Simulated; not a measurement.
C3+, 3 electrons, occupied as 1s1.5 2s1 3s0.5 (fractional occupations, a model configuration).

Calculated with a radial shooting solver on a logarithmic mesh with Libxc functionals: non-relativistic Kohn-Sham, LDA (Slater exchange, Perdew-Wang correlation), spin-polarised, spherical densities, point nucleus; open shells are filled with parallel spins first.

Energy parts (eV):
| part | energy |
|---|---|
| total | -776.299 |
| kinetic | 773.408 |
| electron-nucleus | -1650.824 |
| Hartree | 178.342 |
| exchange-correlation | -77.225 |

Orbitals (lengths in bohr, moments of r in powers of bohr; r(90%) holds 90 % of the orbital's charge):
| orbital | occ. | eigenvalue (eV) | r(90%) | <r> | <r^4> |
|---|---|---|---|---|---|
| 1s up | 1 | -367.4247 | 0.469 | 0.2625 | 0.02225 |
| 1s down | 0.5 | -355.4854 | 0.474 | 0.2654 | 0.02320 |
| 2s up | 1 | -65.5558 | 1.83 | 1.193 | 4.706 |
| 2s down | 0 | -59.1199 | 1.90 | 1.230 | 5.441 |
| 2p up | 0 | -58.6456 | 1.74 | 1.074 | 3.793 |
| 2p down | 0 | -52.5012 | 1.80 | 1.104 | 4.408 |
| 3s up | 0.5 | -24.0241 | 4.28 | 2.967 | 143.8 |
| 3s down | 0 | -21.8396 | 4.52 | 3.123 | 178.1 |
| 4s up | 0 | -11.5119 | 7.83 | 5.547 | 1658 |
| 4s down | 0 | -10.8292 | 8.23 | 5.835 | 2030 |

The highest occupied level is 3s up at -24.024 eV. The configuration is held as typed, so some empty levels lie below it. Virial ratio -V/T = 2.00374. Summed over all electrons, <r^2> = 6.793 bohr^2, which gives a Langevin (diamagnetic) susceptibility term of -5.38 x 10^-6 cm^3/mol. Spin moment in Bohr magnetons: 2. The density falls to 0.001 e/bohr^3 at r = 3.57 bohr.

Timing: the calculation behind this needed 0.07 s of wall time on one thread of AMD EPYC 7R43. The host was shared with other jobs.
